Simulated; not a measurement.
Consider the formal hydrolysis of a C–Al bond: `[OH][AlH][CH2][GaH2]` + H₂O → `O[CH2][GaH2]` + `[OH][AlH2]`.

Isolated molecules relaxed with PBE0-D4/def2-TZVP; ΔE leaves out vibrations. CBS: MP2 limit from def2 TZ/QZ plus the TZ coupled-cluster correction, frozen cores. This one scheme is used for every species. DFT in def2-TZVPP. For Ga outer-core shells are correlated without core-valence functions, which leaves a few kJ/mol of doubt a bond. Scalar relativity is left out up to krypton. Each species was taken in one conformer, which may not be the lowest. Close contacts that the SMILES don't draw, and that count in the energies: Ga···O 2.25 Å in `[OH][AlH][CH2][GaH2]`.

CCSD(T)/CBS gives +169.9 kJ/mol.

Task: Another level gave +166.5 kJ/mol. Which?
A. BLYP/def2-TZVPP
B. ωB97M-V/def2-TZVPP
C. CCSD(T)/def2-TZVPP
D. BHLYP-D4/def2-TZVPP

Result: C. CCSD(T)/def2-TZVPP 166.5, BHLYP-D4 156.1, ωB97M-V 162.4, BLYP 133.8 kJ/mol.

Largest T1 diagnostic among the species: 0.013.

The D4 term adds +9.5 kJ/mol with B3LYP and +5.1 kJ/mol with PBE0; it sums over pairs of atoms, weighted by their polarisabilities, and B3LYP, whose exchange is more repulsive, gets the larger term. At CCSD(T), def2-SVP lies −16.3 kJ/mol from the extrapolated value and def2-TZVPP −3.4 kJ/mol.

CCSD(T)/CBS has its own doubt, a few kJ/mol and more with outer-core shells, so smaller differences from it don't rank the levels.

B3LYP here is the variant with VWN-RPA as its local correlation; programs differ in this.

Wall-clock times of runs on species here (3 to 10 atoms): PBE0-D4/def2-TZVPP single point (4 runs), 0.2 to 3.3 s each; CCSD(T)/def2-SVP single point (4 runs), 0.15 to 5.5 s each; PBE0-D4/def2-TZVP relaxation (4 runs), 0.8 s to 3.5 min each; PBE0-D4/def2-TZVP vibrational analysis (4 runs), 0.8 s to 2.3 min each. They ran on 2 to 4 threads of Arm Neoverse V2 or Intel Xeon Platinum 8488C (where recorded). Some hosts were shared, so the times are rough. The program was a development build.
